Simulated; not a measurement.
Reactions of C2H7ClO2Zr, SMILES `C[O][Zr]([CH3])([OH])[Cl]`.

Program: an electronic-structure code. Geometries: PBE0-D4/def2-TZVP. ΔE: electronic, gas phase. CCSD(T)/CBS is the MP2 limit (def2-TZVPP, def2-QZVPP) plus CCSD(T) − MP2 in def2-TZVPP, frozen cores. This one scheme is used for every species. Functionals use def2-TZVPP. def2 core potentials past Kr. For Zr outer-core shells are correlated without core-valence functions, which leaves a few kJ/mol of doubt a bond. One conformer a species, not always the lowest. Close contacts that the SMILES don't draw, and that count in the energies: H···Zr 2.73 Å in `C[O][Zr]([OH])([Cl])[S]C`; H···Zr 2.60 Å in `CC[N](CC)[Zr]([OH])([Cl])[O]C`.

```tsv
reaction	B2PLYP (kcal/mol)	CCSD(T)/CBS(def2) (kcal/mol)
`C[O][Zr]([CH3])([OH])[Cl]` + `c1ccccc1` → `C[O][Zr]([OH])([Cl])[c]1ccccc1` + CH₄	-2.5	-2.9
`C[O][Zr]([CH3])([OH])[Cl]` + HCl → `C[O][Zr]([CH3])([Cl])[Cl]` + H₂O	-8.1	-9.1
`C[O][Zr]([CH3])([OH])[Cl]` + NH₃ → `C[O][Zr]([CH3])([NH2])[OH]` + HCl	27.9	27.4
`C[O][Zr]([CH3])([OH])[Cl]` + CH₃SH → `C[O][Zr]([OH])([Cl])[S]C` + CH₄	-33.6	-33.7
`C[O][Zr]([CH3])([OH])[Cl]` + `CCO` → `CC[O][Zr]([OH])([Cl])[O]C` + CH₄	-46.7	-45.0
`C[O][Zr]([CH3])([OH])[Cl]` + `CCNCC` → `CC[N](CC)[Zr]([OH])([Cl])[O]C` + CH₄	-28.2	-29.6
`C[O][Zr]([CH3])([OH])[Cl]` + `O[SiH3]` → `[CH3][Zr]([OH])([Cl])[O][SiH3]` + CH₃OH	-2.9	-3.6
```

Largest T1 diagnostic: 0.016, for `C[O][Zr]([OH])([Cl])[S]C`.

Wall times of runs on species here: PBE0-D4/def2-TZVP vibrational analysis (12 runs), 0.8 s to 4.1 min each. They ran on 2 to 4 threads of various AMD EPYC, Arm Neoverse and Intel Xeon processors (where recorded), plus one NVIDIA H100 GPU for 3 of the runs. Some shared hosts and GPUs; development build.
